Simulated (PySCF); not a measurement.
C₃H₇B (SMILES C=CBC), singlet, geometry from GFN2-xTB. Base run: PBE/6-31G* in PySCF.

Here is a job for PySCF.
```python
from pyscf import gto, scf, dft, solvent

mol = gto.M(
    atom='''
B    -0.67586286   -0.03076121    0.71151690
H    -1.67176280   -0.30460865    1.27091453
C     0.11832027    1.24822788    1.16417121
H     1.02112907    1.45136080    0.59475358
H     0.40572914    1.15678596    2.21164975
H    -0.51829722    2.13141427    1.11488213
C    -0.19048821   -0.94817395   -0.43979581
C     0.55902814   -0.55688161   -1.46903807
H    -0.52039925   -1.98338218   -0.44354427
H     0.83822202   -1.21777294   -2.27633723
H     0.90353203    0.46097483   -1.56192707
''',
    basis='6-31g*',
    verbose=3,
)

mf = dft.RKS(mol)
mf.xc = 'pbe'
mf.kernel()
```

Variants of this job, named by their change:

```csv
change,ΔE vs base (kcal/mol),dipole (D),HOMO-LUMO gap (eV)
base,0.000,0.79,4.36
model = IEF-PCM; solvent = chloroform; r_probe = 0.5,-0.283,0.90,4.35
model = IEF-PCM; solvent = acetonitrile,-1.22,1.05,4.36
model = IEF-PCM; solvent = chloroform; vdw_scale = 1.0,-1.84,1.04,4.37
model = SS(V)PE; solvent = chloroform,-0.86,0.97,4.36
model = C-PCM; solvent = chloroform,-0.99,0.99,4.36
model = IEF-PCM; solvent = tetrahydrofuran,-1.01,1.00,4.36
model = IEF-PCM; solvent = chloroform; lebedev_order = 41,-0.88,0.97,4.36
model = IEF-PCM; solvent = chloroform; lebedev_order = 11,-0.82,0.97,4.35
model = ddCOSMO; solvent = chloroform,-0.609,0.95,4.36
model = COSMO; solvent = chloroform,-0.89,0.97,4.36
model = IEF-PCM; solvent = chloroform,-0.87,0.97,4.36
```

The base is the gas phase, so ΔE is the electrostatic part of solvation at a fixed geometry, without cavity and dispersion terms.
